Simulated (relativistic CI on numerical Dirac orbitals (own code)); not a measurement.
Radial Dirac CI calculation of Tb29+.

Command:

```sh
python run_levels.py task.json out
```

Input:

```
atom Tb  Z=65  charge=29  electrons=36
nucleus A=159  rms_radius_fm=5.0600
hamiltonian dirac-coulomb  breit=on  qed=on  c_scale=1
orbitals kli  potential=per-configuration
slater_scale 1
correlation none
mixing on
grid step=0.0125 r_max=5
scf mixing=0.4 start=thomas-fermi max_iterations=150 tolerance=2e-08 node_fill=0.05
configurations
  [Ar] 3d10 4s2 4p6
  [Ar] 3d10 4s2 4p5 4d
end
```

Output:

```
SCF 1: [Ar] 3d10 4s2 4p6
 iter      energy (Ha)   residual   last orbital (Ha)
    1    -11198.105570   3.46e+00    -36.67160
    2    -11276.958190   1.75e+00    -39.95638
    3    -11293.494484   1.41e-01    -42.67658
    4    -11293.569806   9.16e-02    -42.99845
    5    -11293.613842   6.43e-03    -42.83540
    6    -11293.614708   3.06e-03    -42.81822
    7    -11293.614581   8.21e-05    -42.82396
    8    -11293.614577   2.80e-06    -42.82421
    9    -11293.614577   3.82e-07    -42.82421
   10    -11293.614577   1.93e-09    -42.82421
SCF 2: [Ar] 3d10 4s2 4p5 4d
 iter      energy (Ha)   residual   last orbital (Ha)
    1    -11193.343106   3.46e+00    -31.33986
    2    -11271.664249   1.74e+00    -34.92288
    3    -11288.120654   1.40e-01    -37.75293
    4    -11288.199228   9.01e-02    -38.05974
    5    -11288.240613   6.12e-03    -37.89149
    6    -11288.241354   2.90e-03    -37.87320
    7    -11288.241265   9.55e-05    -37.87878
    8    -11288.241260   2.40e-06    -37.87905
    9    -11288.241261   6.96e-07    -37.87905
   10    -11288.241261   1.01e-08    -37.87904
orbital energies (Ha): 3s -107.8383  3p1/2 -101.1164  3p3/2 -95.3086  3d3/2 -83.9137  3d5/2 -82.6360  4s -47.2794  4p1/2 -44.5057  4p3/2 -42.8242
configuration averages (Ha): Dirac-Coulomb, Breit, QED
  4p6                         -11293.614577   10.826437    7.355439
  4p5 4d                      -11288.241261   10.802118    7.352875
levels: no., configuration, term, J, E (cm-1), weight
   1 4p6                    1S   0                0.0  1.00
   2 4p5 4d                 3P*  0           944803.7  1.00
   3 4p5 4d                 3P*  1           970241.9  0.80
   4 4p5 4d                 3F*  3           996796.3  0.61
   5 4p5 4d                 3D*  2          1004072.7  0.53
   6 4p5 4d                 3F*  4          1047933.5  1.00
   7 4p5 4d                 1D*  2          1062186.0  0.48
   8 4p5 4d                 3D*  3          1100267.1  0.67
   9 4p5 4d                 3D*  1          1189409.6  0.60
  10 4p5 4d                 3F*  2          1347938.5  0.69
  11 4p5 4d                 3D*  2          1426059.0  0.42
  12 4p5 4d                 3F*  3          1443234.4  0.38
  13 4p5 4d                 1P*  1          1521878.7  0.76
lowest total energy -11275.432702 Ha
end: converged
```

Against the reference input this run has: start potential thomas-fermi. The reference run ends at -11275.432702 Ha with Breit and QED terms. The change (start potential thomas-fermi) leaves the energy and the levels as they were.
